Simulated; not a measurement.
**Molecular dynamics of BClH₅OP**

Input:

```yaml
crystal:
  periodic: [false, false, false]
  atoms:
    - { symbol: B, position_ang: [-0.016304, 0.241773, 0.091151] }
    - { symbol: Cl, position_ang: [-0.157562, -0.609837, 2.153147] }
    - { symbol: H, position_ang: [1.161067, 0.243166, -0.128286] }
    - { symbol: O, position_ang: [-0.879613, -0.417172, -0.723081] }
    - { symbol: H, position_ang: [-1.811871, -0.407941, -0.478144] }
    - { symbol: P, position_ang: [-0.503294, 2.275133, 0.429657] }
    - { symbol: H, position_ang: [-1.732512, 2.319132, 1.156557] }
    - { symbol: H, position_ang: [0.319017, 2.696094, 1.513286] }
    - { symbol: H, position_ang: [-0.410428, 0.817454, 1.427514] }
basis:
  gaussian: { orbitals: def2-SVP }
hamiltonian:
  xc: b3lyp
md:
  timestep: 0.5
  n_steps: 200
  ensemble: nve
  temperature: 100.0
  initial_velocities: maxwell_boltzmann
  seed: 11424
```

Command:

```bash
$ dft run input.yaml --threads 2 --pin off --max-ram 3072MiB --backend cpu --events-out ev --progress --plain --runs-dir out
```

It starts at the highest image of a converged band. Of that band: The profile has 2 maxima (images 3, 5) with wells between them (image 4): this band takes more than one step, which may be the mechanism or a detour left from its start path. Neighbouring images differ by up to 1.9 eV, so the band resolves the path poorly. A vibrational analysis at the climbing image gives one clearly imaginary mode, 817i cm⁻¹: a first-order saddle point.

Output, in part (one step line in 7, the closing report, with atoms numbered from 0):

```
md step     0: t =     0.00 fs  T =   100.0 K  F+E_penalty+E_count = -24608.47289821 eV  E_kin = 0.090482 eV  conserved = -24608.38241621 eV  (26 SCF iters)
md step     7: t =     3.50 fs  T =    68.0 K  F+E_penalty+E_count = -24608.44373072 eV  E_kin = 0.061487 eV  conserved = -24608.38224422 eV  (24 SCF iters)
md step    14: t =     7.00 fs  T =    33.3 K  F+E_penalty+E_count = -24608.41230601 eV  E_kin = 0.030124 eV  conserved = -24608.38218215 eV  (25 SCF iters)
md step    21: t =    10.50 fs  T =    33.9 K  F+E_penalty+E_count = -24608.41282964 eV  E_kin = 0.030689 eV  conserved = -24608.38214015 eV  (27 SCF iters)
md step    28: t =    14.00 fs  T =    79.9 K  F+E_penalty+E_count = -24608.45453379 eV  E_kin = 0.072265 eV  conserved = -24608.38226839 eV  (25 SCF iters)
md step    35: t =    17.50 fs  T =   125.6 K  F+E_penalty+E_count = -24608.49595741 eV  E_kin = 0.113639 eV  conserved = -24608.38231809 eV  (31 SCF iters)
md step    42: t =    21.00 fs  T =   169.7 K  F+E_penalty+E_count = -24608.53586026 eV  E_kin = 0.153517 eV  conserved = -24608.38234374 eV  (29 SCF iters)
md step    49: t =    24.50 fs  T =   236.2 K  F+E_penalty+E_count = -24608.59577037 eV  E_kin = 0.213680 eV  conserved = -24608.38209042 eV  (31 SCF iters)
md step    56: t =    28.00 fs  T =   453.1 K  F+E_penalty+E_count = -24608.79242272 eV  E_kin = 0.409943 eV  conserved = -24608.38247964 eV  (31 SCF iters)
md step    63: t =    31.50 fs  T =   610.6 K  F+E_penalty+E_count = -24608.93469441 eV  E_kin = 0.552463 eV  conserved = -24608.38223125 eV  (30 SCF iters)
md step    70: t =    35.00 fs  T =   832.0 K  F+E_penalty+E_count = -24609.13522246 eV  E_kin = 0.752824 eV  conserved = -24608.38239883 eV  (30 SCF iters)
md step    77: t =    38.50 fs  T =  1041.1 K  F+E_penalty+E_count = -24609.32450353 eV  E_kin = 0.941964 eV  conserved = -24608.38253926 eV  (29 SCF iters)
md step    84: t =    42.00 fs  T =  1272.7 K  F+E_penalty+E_count = -24609.53462374 eV  E_kin = 1.151538 eV  conserved = -24608.38308550 eV  (29 SCF iters)
md step    91: t =    45.50 fs  T =  1319.6 K  F+E_penalty+E_count = -24609.57616598 eV  E_kin = 1.193961 eV  conserved = -24608.38220486 eV  (30 SCF iters)
md step    98: t =    49.00 fs  T =  1437.6 K  F+E_penalty+E_count = -24609.68343621 eV  E_kin = 1.300760 eV  conserved = -24608.38267599 eV  (30 SCF iters)
md step   105: t =    52.50 fs  T =  1544.2 K  F+E_penalty+E_count = -24609.77927120 eV  E_kin = 1.397245 eV  conserved = -24608.38202584 eV  (30 SCF iters)
md step   112: t =    56.00 fs  T =  1778.9 K  F+E_penalty+E_count = -24609.99271666 eV  E_kin = 1.609595 eV  conserved = -24608.38312176 eV  (30 SCF iters)
md step   119: t =    59.50 fs  T =  1765.3 K  F+E_penalty+E_count = -24609.97953708 eV  E_kin = 1.597311 eV  conserved = -24608.38222603 eV  (30 SCF iters)
md step   126: t =    63.00 fs  T =  1874.0 K  F+E_penalty+E_count = -24610.07828462 eV  E_kin = 1.695614 eV  conserved = -24608.38267055 eV  (30 SCF iters)
md step   133: t =    66.50 fs  T =  1933.1 K  F+E_penalty+E_count = -24610.13130643 eV  E_kin = 1.749149 eV  conserved = -24608.38215764 eV  (30 SCF iters)
md step   140: t =    70.00 fs  T =  1998.4 K  F+E_penalty+E_count = -24610.19147507 eV  E_kin = 1.808217 eV  conserved = -24608.38325782 eV  (30 SCF iters)
md step   147: t =    73.50 fs  T =  1757.5 K  F+E_penalty+E_count = -24609.97247435 eV  E_kin = 1.590218 eV  conserved = -24608.38225643 eV  (30 SCF iters)
md step   154: t =    77.00 fs  T =  1731.9 K  F+E_penalty+E_count = -24609.94938686 eV  E_kin = 1.567036 eV  conserved = -24608.38235067 eV  (30 SCF iters)
md step   161: t =    80.50 fs  T =  1856.0 K  F+E_penalty+E_count = -24610.06168294 eV  E_kin = 1.679325 eV  conserved = -24608.38235803 eV  (30 SCF iters)
md step   168: t =    84.00 fs  T =  1983.9 K  F+E_penalty+E_count = -24610.17814255 eV  E_kin = 1.795093 eV  conserved = -24608.38304942 eV  (26 SCF iters)
md step   175: t =    87.50 fs  T =  1863.4 K  F+E_penalty+E_count = -24610.06826105 eV  E_kin = 1.686031 eV  conserved = -24608.38223050 eV  (30 SCF iters)
md step   182: t =    91.00 fs  T =  1915.5 K  F+E_penalty+E_count = -24610.11573053 eV  E_kin = 1.733183 eV  conserved = -24608.38254773 eV  (30 SCF iters)
md step   189: t =    94.50 fs  T =  1993.3 K  F+E_penalty+E_count = -24610.18592524 eV  E_kin = 1.803599 eV  conserved = -24608.38232672 eV  (30 SCF iters)
md step   196: t =    98.00 fs  T =  2079.4 K  F+E_penalty+E_count = -24610.26445161 eV  E_kin = 1.881472 eV  conserved = -24608.38297963 eV  (30 SCF iters)
md step   200: t =   100.00 fs  T =  2040.3 K  F+E_penalty+E_count = -24610.22873910 eV  E_kin = 1.846086 eV  conserved = -24608.38265329 eV  (26 SCF iters)
Total energy: -24610.22900565 eV, -904.4092345453 hartree
Atom 0 at     0.094114    -1.170575     0.384254 Å, force     2.909731    -0.550341     0.330124 eV/Å
Atom 1 at    -0.060405    -1.125157     2.100320 Å, force    -0.450372    -0.065120     1.154939 eV/Å
Atom 2 at     1.140053    -1.475000    -0.119969 Å, force     0.323770    -0.336645     0.353512 eV/Å
Atom 3 at    -0.737406    -0.770947    -0.506932 Å, force    -2.995840     0.894744    -1.977487 eV/Å
Atom 4 at    -1.640364    -0.516725    -0.255088 Å, force     0.221589     0.060437     0.148679 eV/Å
Atom 5 at    -0.704403     3.394563     0.402423 Å, force    -0.736881     0.472251     0.160171 eV/Å
Atom 6 at    -1.264066     3.361946    -0.923165 Å, force    -0.053733     0.014949     0.207164 eV/Å
Atom 7 at     0.257292     4.358940     0.010231 Å, force     0.223883     0.166002     0.014694 eV/Å
Atom 8 at    -1.646118     4.425497     0.899606 Å, force     0.557853    -0.656276    -0.391795 eV/Å
Dipole moment:    -0.398498     0.254173    -0.117041 e Å
```

The run went to its last step. The conserved energy stayed within 0.096 meV per atom of its start (net change -0.026 meV per atom), so the integration is sound. The kinetic energy rose, since the run started high on the potential surface and went downhill. It ends in pieces (BClH2O + H3P), so much of that is their flight and rotation, not heat. A run of 0.1 ps of so small a system gives no equilibrium averages. The orbitals stay closed-shell, which can raise the energy where a bond breaks towards radicals; this wasn't checked here.

Between its relaxed ends the band would form B1–P6, Cl2–H9 and break B1–Cl2, P6–H9. These pairs go: B1–P6 2.12 → 4.63 Å, Cl2–H9 1.62 → 5.90 Å, B1–Cl2 2.24 → 1.72 Å, P6–H9 1.77 → 1.48 Å. In the last frame they stand as before the step (other bonds may differ from the relaxed reactants and products). It ends as BClH2O + H3P. Pairs count as bonded within 1.25 times the sum of covalent radii (0.12 Å more for H–H).

Last frame:

```xyz
9
Properties=species:S:1:pos:R:3
B 0.094 -1.171 0.384
Cl -0.060 -1.125 2.100
H 1.140 -1.475 -0.120
O -0.737 -0.771 -0.507
H -1.640 -0.517 -0.255
P -0.704 3.395 0.402
H -1.264 3.362 -0.923
H 0.257 4.359 0.010
H -1.646 4.426 0.900
```

Run time: 4.8 min on 2 threads of Intel(R) Xeon(R) Platinum 8488C (Sapphire Rapids) (shared host), peak memory 0.19 GiB.
